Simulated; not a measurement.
The same molecule with X = F, Br, I. PBE0-D4/def2-TZVP geometries, multiplicity 1. Each molecule was computed in one conformer, which needn't be the lowest.

Elements past krypton have def2 core potentials. Scalar relativity is left out up to krypton.

```
 X      molecule  mean X–Si bond length / Å  HOMO–LUMO gap (B3LYP/def2-TZVPP) / eV  LUMO energy (PBE/def2-TZVPP) / eV  HOMO–LUMO gap (ωB97M-V/def2-TZVPP) / eV
 F   `CC[SiH2]F`                      1.606                                   8.63                              -0.43                                    12.99
Br  `CC[SiH2]Br`                      2.229                                   7.73                              -0.83                                    12.15
```

(1) Give the row for X = I, `CC[SiH2]I`. (An estimate is asked.)

Results:

(1) Computed: 
| X | molecule | mean X–Si bond length / Å | HOMO–LUMO gap (B3LYP/def2-TZVPP) / eV | LUMO energy (PBE/def2-TZVPP) / eV | HOMO–LUMO gap (ωB97M-V/def2-TZVPP) / eV |
| --- | --- | --- | --- | --- | --- |
| I | `CC[SiH2]I` | 2.449 | 6.64 | -1.26 | 11.00 |

From F to I the mean X–Si bond length rises at each step, by 0.843 Å in all; the HOMO–LUMO gap (B3LYP/def2-TZVPP) falls at each step, by 1.99 eV in all; the LUMO energy (PBE/def2-TZVPP) falls at each step, by 0.83 eV in all; the HOMO–LUMO gap (ωB97M-V/def2-TZVPP) falls at each step, by 1.99 eV in all. Bonds lengthen as the atom grows down the group.

B3LYP here is the variant with VWN-RPA as its local correlation; programs differ in this.

Spin–orbit coupling is left out; it splits and shifts lone-pair levels of the heavy atoms by tenths of an eV.

Positive LUMOs are unbound, so they and the gaps depend on the basis.

Wall times of runs on species here (11 atoms): PBE0-D4/def2-TZVPP single point (3 runs), 2.4 to 3.8 s each on 2 to 4 threads; PBE0-D4/def2-TZVP vibrational analysis (2 runs), 1.7 to 1.9 min each on 2 to 4 threads, plus one NVIDIA H100 GPU for one of the runs. They ran on various AMD EPYC, Arm Neoverse and Intel Xeon processors. The hosts and some GPUs were shared, and the program was a development build.
